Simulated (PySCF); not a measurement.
# What settings do to a single point of [Sm(H2O)]2+

The sound run of [Sm(H2O)]2+ (singlet in the valence; each metal's 4f electrons, 6 of them, lie in its core potential, out of spins and levels) uses PySCF 2.14.0, RKS TPSS, Sm lcecp-0-SVP with ECP52, O def2-SVP, H def2-SVP; non-relativistic Hamiltonian with scalar-relativistic core potentials where named; density fitting; no spin-orbit coupling, grid (50, 194), threshold 1e-8 Eh and 55 cycles, at the relaxed geometry:

```xyz
4

Sm    0.0000    0.0000   -0.1406
O     0.0000    0.0000    2.3050
H     0.7735    0.0000    2.9167
H    -0.7735    0.0000    2.9167
```

There Sm1 has a Mulliken charge of 1.75 e and the dipole about the centre of mass is 1.95 D. Each run below changes one thing and starts from free metal ions and neutral atoms unless it says otherwise; with 55 cycles, smearing, a level shift and second-order steps follow where DIIS fails, and their cycles count. Energy shifts count from the sound run. On f atoms grids over 110 angular points are at least (60, 302).

```tsv
change	outcome	cycles	energy shift (eV)	largest force component (eV/Å)	charge on Sm1 (e)	dipole about the centre of mass (D)
threshold 1e-05	converged	6	0.0000	0.00	1.75	1.96
spin (2S) set to 8, limit 80 cycles	converged	20	61.48	31.33	0.89	5.47
charge changed by +5, spin kept, limit 82 cycles	refused	–	–	–	–	–
start from a density of up to 30 smeared cycles (not counted)	converged	6	0.0000	0.00	1.75	1.96
```

Q: How does the run with this change end: all coordinates × 0.94?

A: outcome converged, cycles 8, energy shift (eV) 0.28, largest force component (eV/Å) 2.76, charge on Sm1 (e) 1.73, dipole about the centre of mass (D) 2.09.

Unsound on purpose, so not properties of the compound: spin (2S) set to 8, limit 80 cycles.

Forces carry noise of the integration grid, about 0.01 to 0.03 eV/Å.

No frequency check is given that shows the relaxed geometry to be a minimum. An lcecp potential fixes the number of 4f electrons, so in runs with it no electron can move into or out of that shell.

Run times: 6 of the runs behind this (PySCF; inputs of 4 atoms) took 1.7 to 8.7 s of wall time each (median 3.2 s), on 2 threads of Arm Neoverse V1. The hosts were shared, so the times are rough.
